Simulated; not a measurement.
`FC1([SeH])C[SiH2]1` + `O[SiH](F)[SiH3]` → `O[SiH]([SiH3])[SeH]` + `FC1(F)C[SiH2]1`  (redistribution)

Isolated molecules relaxed with PBE0-D4/def2-TZVP; ΔE leaves out vibrations. CCSD(T)/CBS is the MP2 limit (def2-TZVPP, def2-QZVPP) plus CCSD(T) − MP2 in def2-TZVPP, frozen cores. Functionals use def2-TZVPP. For Se outer-core shells are correlated without core-valence functions, which leaves a few kJ/mol of doubt a bond. Scalar relativity is left out up to krypton. One conformer a species, not always the lowest.

`FC1([SeH])C[SiH2]1`:

```xyz
10

F    -1.799    0.284   -0.712
C    -0.621   -0.217   -0.217
Se   -0.675   -2.107    0.132
C     0.618    0.219   -1.000
Si    0.556    0.858    0.747
H    -1.369   -2.003    1.423
H     1.309   -0.543   -1.343
H     0.388    0.964   -1.758
H     0.226    2.289    0.906
H     1.366    0.256    1.824
```

`O[SiH](F)[SiH3]`:

Z-matrix (Å, degrees):
```
Si
F 1 1.603
Si 1 2.339 2 109.3
O 1 1.636 2 110.2 3 117.2
H 1 1.488 2 105.0 3 -123.8
H 3 1.487 1 109.5 2 -177.0
H 3 1.486 1 110.3 2 62.6
H 3 1.487 1 109.6 2 -57.8
H 4 0.959 1 118.9 2 71.5
```

`O[SiH]([SiH3])[SeH]`:

Z-matrix (Å, degrees):
```
Si
Si 1 2.341
Se 1 2.287 2 106.7
O 1 1.648 2 113.1 3 -125.6
H 1 1.482 2 113.4 3 115.2
H 2 1.491 1 108.4 3 55.8
H 2 1.486 1 109.8 3 -62.9
H 2 1.488 1 112.0 3 175.5
H 3 1.469 1 93.3 2 -34.2
H 4 0.959 1 117.6 2 71.5
```

`FC1(F)C[SiH2]1`:

Cartesian coordinates in Å:
```
F 1.205 1.106 1.184
C 0.397 0.806 0.144
F 0.149 1.937 -0.552
C -0.818 -0.025 0.486
Si 0.396 -0.880 -0.662
H -0.879 -0.346 1.522
H -1.756 0.343 0.082
H 0.050 -0.995 -2.093
H 1.257 -1.945 -0.110
```

```csv
level,ΔE (kcal/mol)
PBE,20.6
r2SCAN,22.5
```

Q: What does CCSD(T)/CBS give? (Estimate.)

A: Computed: +26.2 kcal/mol. The listed levels differ from it by -5.6, -3.7 kcal/mol.

Largest T1 diagnostic among the species: 0.013.

In def2-TZVPP, CCSD(T) changes the Hartree–Fock value by +1.5 kcal/mol (the triples alone add −0.1 kcal/mol) and MP2 changes it by +3.9 kcal/mol.

CCSD(T)/CBS has its own doubt, a few kJ/mol and more with outer-core shells, so smaller differences from it don't rank the levels.

Wall-clock times of runs on species here (9 to 10 atoms): PBE0-D4/def2-TZVPP single point (4 runs), 4 to 4.4 s each; MP2/def2-QZVPP single point (4 runs), 29 to 41 s each; PBE0-D4/def2-TZVP relaxation (4 runs), 37 s to 7.6 min each; CCSD(T)/def2-TZVPP single point (4 runs), 2.3 to 4.7 min each; PBE0-D4/def2-TZVP vibrational analysis (3 runs), 3.2 to 5 min each. They ran on 2 to 4 threads of Arm Neoverse V1 or Arm Neoverse V2 (where recorded). Some hosts were shared, so the times are rough. The program was a development build.
